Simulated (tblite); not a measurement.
Species: C₂H₅F₃NSi (doublet state).
Geometry (GFN2-xTB, Å), atoms numbered from 1 in this order:
```
atom  x, y, z in Å
C1    -0.205    1.774    0.526
Si2    0.322    0.305   -0.458
N3     1.677   -0.616    0.041
C4    -1.128   -0.980   -0.220
F5    -1.160   -1.509    1.024
F6    -2.345   -0.432   -0.418
F7    -1.054   -2.028   -1.062
H8     0.481    2.350    1.123
H9    -1.221    2.130    0.542
H10    0.416    0.514   -1.902
H11    1.610   -1.267    0.807
H12    2.608   -0.242   -0.029
```

Calculated harmonic vibrations of the isolated species, GFN2-xTB (tblite), most abundant isotopes, no scaling. The method is semi-empirical: single wavenumbers can be off by several per cent or more. Modes of hydrogen on silicon can be 10 to 20 % off. One conformer, not necessarily the lowest. Open shells enter through the occupations alone, without spin polarisation, and single modes of such species can be off by tens of per cent.

Harmonic wavenumbers (cm⁻¹): 29.3, 102.6, 124.0, 144.4, 178.2, 193.1, 251.3, 267.8, 377.4, 431.6, 460.6, 463.4, 545.7, 612.6, 650.0, 655.6, 718.4, 799.6, 814.5, 951.0, 1021.8, 1031.7, 1135.4, 1378.2, 1501.4, 2260.1, 3091.0, 3132.8, 3471.7, 3521.3.

A = 2867, B = 1760, C = 1431 MHz; mass 128.014 u (most abundant isotopes); point group C1, symmetry number 1; spin multiplicity 2.

**Question.** What is the zero-point energy?

**Answer.** ½Σν̃ = 15158 cm⁻¹ = 181.33 kJ/mol.

**Question.** Entropy at 500 K, 1 bar (ideal gas, RRHO, classical rotation)?

**Answer.** Translation 180.12, rotation 124.39, vibration 193.76, spin (R ln 2) 5.76: S = 504.0 J/(mol K).

**Question.** And Cp and H(500 K) − H(0)?

**Answer.** Cp = 192.21 J/(mol K), of which vibrations give 158.96 (their classical limit is 30 R = 249.4); H(500 K) − H(0) = 63.94 kJ/mol without the zero-point energy, 47.31 from vibrations.

**Question.** Blend soft modes into free rotors: weight 1/[1 + (100 cm⁻¹/ν̃)⁴] for the oscillator and the rest for a rotor with moment μB/(μ + B), μ = h/(8π²ν), B = 10⁻⁴⁴ kg m². What vibrational entropy results?

**Answer.** 179.96 J/(mol K) in place of 193.76, which changes −T·S at 500 K by +6.90 kJ/mol.

**Question.** What must be added to the electronic energy to get the Gibbs energy at 500 K and 1 bar?

**Answer.** ZPE + [H(500 K) − H(0)] − T·S = 181.33 + 63.94 − 252.01 = -6.74 kJ/mol.

**Question.** How do the functions run with temperature in this model?

**Answer.** 
```
T (K)  S (J/(mol K))  Cp (J/(mol K))  H − H(0) (kJ/mol)  G − H(0) (kJ/mol)  ln q(vib)
  100          293.2            79.2               5.44             -23.88       1.85
  200          361.0           119.7              15.45             -56.75       4.48
  300          415.9           151.8              29.10             -95.67       7.08
  800          601.8           222.6             126.69            -354.73      18.13
 1000          652.9           235.1             172.52            -480.34      21.68
```

q(vib) and H(0) count from the zero-point level.

Hindered rotation and anharmonicity are outside this model. Other conformers, if any are populated, would add a mixing term that is left out. The structure is chiral; the term R ln 2 for an equal mix with its mirror image is left out.

On an Arm Neoverse V2 with one thread, on a shared host, this took 0.27 s of wall time. This covers the Hessian and the dipole derivatives.
